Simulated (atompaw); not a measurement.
# Pseudopotential generation for holmium: PAW (atompaw), PBE, scalar-relativistic.

Input for atompaw 4.2.0.5:

```
Ho 67
GGA-PBE scalarrelativistic loggrid 2001 logderivrange -6 5 276
6 6 5 4 0 0
6 1 0
5 2 0
4 3 11
0 0 0
c
c
c
c
v
v
c
c
c
v
v
c
c
v
v
3
3.00 2.65 2.85 2.95
n
n
y
5.1
n
y
1.2
n
custom polynom vanderbiltortho besselshape
4 0 troulliermartins
2.15
2.40
2.35
2.35
3.00
3.00
0.90
0.90
PWSCFOUT
UPFDX 0.0125d0 UPFXMIN -7.d0 UPFZMESH 67.d0
END
```

Command:

```bash
atompaw < Ho.input > Ho.log
```

The program printed (summary file):

```
Completed calculations for Ho (AE)

 Exchange-correlation type: GGA, Perdew-Burke-Ernzerhof

 Radial integration grid is logarithmic
 r0 =   1.0133651E-04 h =   6.7895459E-03   n =      2001 rmax =   8.0000000E+01

 Scalar relativistic calculation

 AEatom converged in 224 iterations
   nz     =  67.00
   delta  =       6.080373960308E-16

 All Electron Orbital energies:
  n  l      occupancy      energy
  1  0      2.0000000E+00 -4.0792455E+03
  2  0      2.0000000E+00 -6.8231163E+02
  3  0      2.0000000E+00 -1.5239039E+02
  4  0      2.0000000E+00 -3.0100072E+01
  5  0      2.0000000E+00 -3.7027519E+00
  6  0      2.0000000E+00 -2.7849772E-01
  2  1      6.0000000E+00 -6.0441301E+02
  3  1      6.0000000E+00 -1.2859029E+02
  4  1      6.0000000E+00 -2.2269702E+01
  5  1      6.0000000E+00 -1.9012970E+00
  6  1      0.0000000E+00 -8.4295771E-02
  3  2      1.0000000E+01 -9.8415010E+01
  4  2      1.0000000E+01 -1.1697802E+01
  5  2      0.0000000E+00 -7.6655380E-02
  4  3      1.1000000E+01 -2.3117219E-01

 Total energy
   Total                    :   -25232.69577491096788

 ---
 Completed calculations for Ho (SC)

 Exchange-correlation type: GGA, Perdew-Burke-Ernzerhof

 Radial integration grid is logarithmic
 r0 =   1.0133651E-04 h =   6.7895459E-03   n =      2001 rmax =   8.0000000E+01

 Scalar relativistic calculation

 SCatom converged in   4 iterations
   nz     =  67.00
   delta  =       2.233035816896E-15

 Valence Electron Orbital energies:
  n  l      occupancy      energy
   5  0      2.0000000E+00 -3.7027519E+00
   6  0      2.0000000E+00 -2.7849772E-01
   5  1      6.0000000E+00 -1.9012970E+00
   6  1      0.0000000E+00 -8.4295775E-02
   5  2      0.0000000E+00 -7.6655380E-02
   4  3      1.1000000E+01 -2.3117219E-01

 Total energy
   Total                    :   -25232.69577496213969
   Valence                  :     -829.58749223549785

 PAW parameters:
       lmax =            3
         rc =    3.0121183536756688
        irc =         1518
   rc_shape =    2.6655952850162854
    rc_vloc =    2.8528695812559821
    rc_core =    2.9513841783729271
   Vloc: Norm-conserving Troullier-Martins with l= 4;e=   0.0000E+00
   Projector type: polynomial pseudization + Vanderbilt ortho.
   Bessel compensation charge shape zeroed at   2.6656E+00

 Number of basis functions     8
 No.   n  nodes  l      Energy         Cp coeff         Occ
  1    5    4    0   -0.3702752E+01 -0.2900306E+01  0.2000000E+01
  2    6    5    0   -0.2784977E+00  0.1954102E+02  0.2000000E+01
  3    5    3    1   -0.1901297E+01  0.1010849E+02  0.6000000E+01
  4    6    4    1   -0.8429577E-01  0.4337204E+03  0.0000000E+00
  5    5    2    2   -0.7665538E-01  0.2565706E+02  0.0000000E+00
  6  999    3    2    0.5100000E+01 -0.1814654E-01  0.0000000E+00
  7    4    0    3   -0.2311722E+00 -0.4748109E+01  0.1100000E+02
  8  999    1    3    0.1200000E+01 -0.3845635E+02  0.0000000E+00

 Eigenvalues of overlap operator (in the basis of projectors):
    1        4.76594826E-02
    2        5.79530840E-01
    3        1.61455953E+00
    4        2.03744191E+00
    5        3.84714411E+01
    6        5.65847771E+02
    7        1.47227392E+03
    8        4.11742678E+03

 Orbital leakage outside PAW augmentation regions
   orb  is_core?  %out_of_sphere
   1 0    T           0.00
   2 0    T          -0.00
   3 0    T           0.00
   4 0    T           0.00
   5 0    F           0.20
   6 0    F          75.73
   2 1    T          -0.00
   3 1    T          -0.00
   4 1    T           0.00
   5 1    F           1.61
   6 1    F          94.11
   3 2    T           0.00
   4 2    T           0.00
   5 2    F          52.74
   4 3    F           0.84

 Summary of PAW energies
   Total valence energy     :   -829.58749210766996
   Smooth energy            :    148.78004394604199
   One center               :   -978.36753605371200
   Smooth kinetic           :    189.58003134303894
   Vloc energy              :    -20.25950383362567
   Smooth exch-corr         :    -22.94433767065039
   One-center xc            :   -517.54651983497320
```

The run took about 2.2 min on one core of a shared server CPU.
